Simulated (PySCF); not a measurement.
# Computed structure and properties of La(CH3)3

System: La(CH3)3 (singlet); start: displaced along the imaginary mode (C3). Method: PySCF 2.14.0, RKS r2SCAN, La def2-SVP with ECP46, C def2-SVP, H def2-SVP; non-relativistic Hamiltonian with scalar-relativistic core potentials where named; density fitting; no spin-orbit coupling.

Input of the relaxation:

```python
mol = gto.M(atom='''
La    -0.00000     0.00000     0.03746
C      2.52598    -0.03433    -0.13107
H      3.05817     0.69083    -0.83474
H      2.80276     0.33311     0.92442
H      3.02102    -1.02596    -0.25000
C     -1.23326     2.20472    -0.13107
H     -2.12736     2.30304    -0.83474
H     -1.68986     2.26070     0.92442
H     -0.62201     3.12926    -0.25000
C     -1.29272    -2.17040    -0.13107
H     -0.93081    -2.99386    -0.83474
H     -1.11289    -2.59382     0.92442
H     -2.39901    -2.10330    -0.25000''',
    basis={'La': 'def2-SVP', 'C': 'def2-SVP', 'H': 'def2-SVP'},
    ecp={'La': 'def2-SVP'},
    charge=0, spin=0)
mf = dft.RKS(mol, xc='R2SCAN')
mf.grids.atom_grid = (50, 194)  # f atoms: unpruned, at least (60, 302)
mf = mf.density_fit()  # fitting sets: La def2-universal-JKFIT, C def2-universal-JKFIT, H def2-universal-JKFIT
mf.conv_tol = 1e-08; mf.max_cycle = 55
mf.kernel(dm0)  # dm0: converged density of the start geometry
# quasi-Newton relaxation in Cartesian coordinates to a largest gradient under 0.00045 Eh/bohr, steps kept in the point group
```

Run from Python with OMP_NUM_THREADS=2; the lines above give its settings. Where DIIS fails, smearing, a level shift and second-order steps follow.
It took 2.6 min on 2 threads of AMD EPYC 7R43 64-Core Processor (Zen 3) (shared host), from the converged density of the start.

Course of the relaxation:

```json
{"step": "0", "energy above end (eV)": "0.3434", "largest force component within the symmetry (eV/Å)": "0.899"}
{"step": "1", "energy above end (eV)": "0.2220", "largest force component within the symmetry (eV/Å)": "0.212"}
{"step": "2", "energy above end (eV)": "0.1899", "largest force component within the symmetry (eV/Å)": "0.199"}
{"step": "3", "energy above end (eV)": "0.1324", "largest force component within the symmetry (eV/Å)": "0.291"}
{"step": "4", "energy above end (eV)": "0.1084", "largest force component within the symmetry (eV/Å)": "0.286"}
{"step": "5", "energy above end (eV)": "0.0687", "largest force component within the symmetry (eV/Å)": "0.237"}
{"step": "6", "energy above end (eV)": "0.0487", "largest force component within the symmetry (eV/Å)": "0.278"}
{"step": "7", "energy above end (eV)": "0.0376", "largest force component within the symmetry (eV/Å)": "0.244"}
{"step": "12", "energy above end (eV)": "0.0012", "largest force component within the symmetry (eV/Å)": "0.071"}
{"step": "13", "energy above end (eV)": "0.0009", "largest force component within the symmetry (eV/Å)": "0.044"}
{"step": "14", "energy above end (eV)": "0.0004", "largest force component within the symmetry (eV/Å)": "0.057"}
{"step": "15", "energy above end (eV)": "0.0002", "largest force component within the symmetry (eV/Å)": "0.020"}
{"step": "16", "energy above end (eV)": "0.0001", "largest force component within the symmetry (eV/Å)": "0.011"}
{"step": "17", "energy above end (eV)": "0.0000", "largest force component within the symmetry (eV/Å)": "0.019"}
```
(The steps between are left out.)

Relaxed geometry (C3):

```xyz
13

La    0.0000    0.0000    1.0212
C     2.2730    0.0001   -0.0167
H     2.3487    0.7604   -0.8192
H     3.0934    0.2147    0.6985
H     2.5044   -0.9787   -0.4819
C    -1.1366    1.9684   -0.0167
H    -1.8329    1.6539   -0.8192
H    -1.7326    2.5716    0.6985
H    -0.4046    2.6582   -0.4819
C    -1.1364   -1.9685   -0.0167
H    -0.5158   -2.4143   -0.8192
H    -1.3608   -2.7863    0.6985
H    -2.0998   -1.6795   -0.4819
```

```json
{"contact": "La1–C2 (CH3)", "Å": "2.499"}
{"contact": "La1–C6 (CH3)", "Å": "2.499"}
{"contact": "La1–C10 (CH3)", "Å": "2.499"}
```

On the finer grid (75, 302):

The HOMO is -5.01 eV, the LUMO is -1.72 eV and the dipole about the centre of mass is 4.90 D. The set of Mulliken populations of La1 outside the core potential is s 2.36, p 6.06, d 1.43, f 0.07. The D3(BJ) dispersion energy (not in the energies) is -0.067 eV.

```json
{"atom": "La1", "Mulliken (e)": "1.08", "Löwdin (e)": "0.72", "spin (e)": "0.00"}
{"atom": "C2", "Mulliken (e)": "-0.53", "Löwdin (e)": "-0.36", "spin (e)": "0.00"}
{"atom": "H3", "Mulliken (e)": "0.06", "Löwdin (e)": "0.04", "spin (e)": "0.00"}
{"atom": "H4", "Mulliken (e)": "0.04", "Löwdin (e)": "0.04", "spin (e)": "0.00"}
{"atom": "H5", "Mulliken (e)": "0.06", "Löwdin (e)": "0.04", "spin (e)": "0.00"}
{"atom": "C6", "Mulliken (e)": "-0.53", "Löwdin (e)": "-0.36", "spin (e)": "0.00"}
{"atom": "H7", "Mulliken (e)": "0.06", "Löwdin (e)": "0.04", "spin (e)": "0.00"}
{"atom": "H8", "Mulliken (e)": "0.04", "Löwdin (e)": "0.04", "spin (e)": "0.00"}
{"atom": "H9", "Mulliken (e)": "0.06", "Löwdin (e)": "0.04", "spin (e)": "0.00"}
{"atom": "C10", "Mulliken (e)": "-0.53", "Löwdin (e)": "-0.36", "spin (e)": "0.00"}
{"atom": "H11", "Mulliken (e)": "0.06", "Löwdin (e)": "0.04", "spin (e)": "0.00"}
{"atom": "H12", "Mulliken (e)": "0.04", "Löwdin (e)": "0.04", "spin (e)": "0.00"}
{"atom": "H13", "Mulliken (e)": "0.06", "Löwdin (e)": "0.04", "spin (e)": "0.00"}
```

No frequency check is given for this geometry.

Taking off one CH3 (charge -1, singlet; the rest: singlet) in vacuum, both parts rigid, costs 8.92 eV; the small basis without counterpoise inflates it. Most of it is the attraction of opposite charges; other ways to part are cheaper, and one spin state was tried for the rest.

Rigid scan of CH3 along the line from its metal:

(distance to C2 (Å), energy (eV)): (2.20, 0.510), (2.30, 0.200), (2.40, 0.044), (2.50, 0.000), (2.60, 0.036), (2.70, 0.129), (2.90, 0.417), (3.20, 0.952), (3.60, 1.653), (4.10, 2.374)

One start shape was tried, so this needn't be the lowest isomer.
